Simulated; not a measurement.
Candidate structures and what became of them. C2H8AlN, drawn as NC[CH2][AlH2]. Multiplicity 1 throughout.

Atoms are numbered as in this geometry, which each start damages in one way:

```xyz
12

N     -1.9837     0.7107     0.1088
C     -0.6999     0.2056     0.5902
C      0.2667    -0.0499    -0.5702
Al     2.0258    -0.7408     0.0880
H     -2.3945     0.0127    -0.5533
H     -1.8202     1.5963    -0.4233
H     -0.2592     0.9492     1.2896
H     -0.8715    -0.7389     1.1512
H     -0.1619    -0.8029    -1.2649
H      0.4527     0.8935    -1.1260
H      2.5495    -2.1716    -0.3895
H      2.8961     0.1361     1.0993
```
Charge 0, spin multiplicity 1.

A. bond C2-C3 stretched by 0.5 A
B. all coordinates scaled by 1.20
C. H7 moved onto N1
D. positions of C2 and Al4 exchanged
E. all coordinates scaled by 1.40
F. all coordinates scaled by 0.85

**Question.** Which candidates end with the intended bonds (PBE0/def2-TZVP, restricted as run)?

**Answer.** A, B, E, F. The others end as: C → lost C–H; formed N–H, C–Al (bonds: 2 Al–C, 2 Al–H, 1 C–C, 3 C–H, 1 C–N, 3 H–N); D → unit of AlH4N + C2H4 held as a side-on π complex, with both C···Al distances 2.62 Å, [CH2][CH2].[NH2][AlH2].

```tsv
	first stationary point	ΔE (kcal/mol)
A	minimum	11.8
B	minimum	11.8
C	minimum	45.2
D	minimum	0.0
E	minimum	11.8
F	minimum	11.8
```

ΔE is the electronic energy of the final structure above the lowest one found. Bonds are judged by distance (1.2 times the sum of covalent radii, 1.32 for bridging hydrogen, 1.5 where pieces are held stiffly; atoms across a flat four-ring of two O, N, S or halogen bridges, and doubly bridged s-block atoms, are not joined). An optimiser finds the nearest stationary point, so a lower structure may exist.
